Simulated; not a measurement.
Reactions of `FBC1(F)C=N1`.

Computed with an electronic-structure code on PBE0-D4/def2-TZVP structures; ΔE is electronic, products minus reactants. CCSD(T)/CBS is the MP2 limit (def2-TZVPP, def2-QZVPP) plus CCSD(T) − MP2 in def2-TZVPP, frozen cores. This one scheme is used for every species, atoms too. Double bonds are as drawn, so ΔE can hold a change between cis and trans. No spin–orbit coupling; open shells (•) take unrestricted orbitals. Spin–orbit coupling would lower the free atoms: a little for B, C, F. For Se outer-core shells are correlated without core-valence functions, so the limit isn't a true one: a few kJ/mol of doubt a bond, and 10 to 20 or more in all where bonds break to atoms. Scalar relativity is left out up to krypton. One conformer a species, not always the lowest.

(1) Order these by ΔE at CCSD(T)/CBS, lowest first. (Best estimate.)
A. `FBC1(F)C=N1` → B• + 2 C• + 2 F• + 2 H• + N•
B. `FBC1(F)C=N1` + `C/C=C/O` → `O/C=C/BF` + `CC1(F)C=N1`
C. `FBC1(F)C=N1` + NH₃ → `NBF` + `FC1C=N1`
D. `FBC1(F)C=N1` + `CC[SeH]` → `CC[Se]BF` + `FC1C=N1`
E. `FBC1(F)C=N1` + `C=C([SiH3])NC` → `C=C([SiH3])NBF` + `CC1(F)C=N1`
F. `FBC1(F)C=N1` + `OBO` → `OBOBF` + `FC1C=N1`
G. `FBC1(F)C=N1` + NH₃ → `NC1(F)C=N1` + `BF`
H. `FBC1(F)C=N1` + `N[SiH2][SeH]` → `N[SiH2]BF` + `FC1([SeH])C=N1`

Largest T1 diagnostic: 0.014, for `OBOBF`.

Answers

(1) E (-177.6 kJ/mol), C (-118.0 kJ/mol), F (-109.6 kJ/mol), D (-65.3 kJ/mol), B (-55.5 kJ/mol), G (+59.2 kJ/mol), H (+173.5 kJ/mol), A (+3398.7 kJ/mol).

Wall-clock times of runs on species here (4 to 14 atoms): PBE0-D4/def2-TZVPP single point (18 runs), 0.3 to 4.9 s each; MP2/def2-QZVPP single point (14 runs), 7 to 37 s each; PBE0-D4/def2-TZVP relaxation (18 runs), 1.9 to 92 s each; PBE0-D4/def2-TZVP vibrational analysis (14 runs), 2.1 s to 2.3 min each. They ran on 2 to 4 threads of various AMD EPYC, Arm Neoverse and Intel Xeon processors (where recorded). Some hosts were shared, so the times are rough. The program was a development build.
